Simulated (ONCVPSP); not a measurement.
# Building the ONCV potential for Xe (PBE, scalar-relativistic).

| Property | Result |
| --- | --- |
| Element | xenon |
| Generator | ONCVPSP 4.0.1 |
| Type | optimised norm-conserving Vanderbilt (ONCV) |
| Functional | PBE |
| Relativity | scalar-relativistic |
| Frozen core | [Kr] |
| Valence charge | 18 |
| Reference configuration | 4d10 5s2 5p5.5 (charge +0.5) |
| Partial waves | 5s: rc 1.65 bohr, ncon 4, nbas 8, qcut 4.7 1/bohr, 3 projectors, debl 0.4 Ha; 5p: rc 1.70 bohr, ncon 4, nbas 7, qcut 5.7 1/bohr, 3 projectors, debl 1.6 Ha; 4d: rc 1.00 bohr, ncon 3, nbas 8, qcut 12.3 1/bohr, 2 projectors, debl 0.9 Ha |
| Local potential | polynomial inside 0.90 bohr (lpopt 5, dvloc0 3 Ha) |
| Core correction | Teter function, fcfact 5.75, rcfact 1.5 |

All-electron outer shells of the reference configuration (PBE, scalar-relativistic, ld1.x):

```tsv
shell	level (eV)	outermost node (bohr)	outermost maximum (bohr)
4s	-202.32	0.36	0.66
4p	-146.13	0.36	0.69
4d	-64.24	0.34	0.75
5s	-24.28	0.85	1.63
5p	-12.50	0.92	1.89
```

(1) Does this generation succeed?

## Answers

(1) No. ONCVPSP 4.0.1 stopped with "ERROR pspot: first pseudo wave function has node, program will stop": the optimised pseudo-wave of the first projector has a node, so the radial equation cannot be inverted for a potential. It happened in the s channel.

The ONCVPSP run behind this lasted 0.32 s of wall time on one thread (processor not recorded).
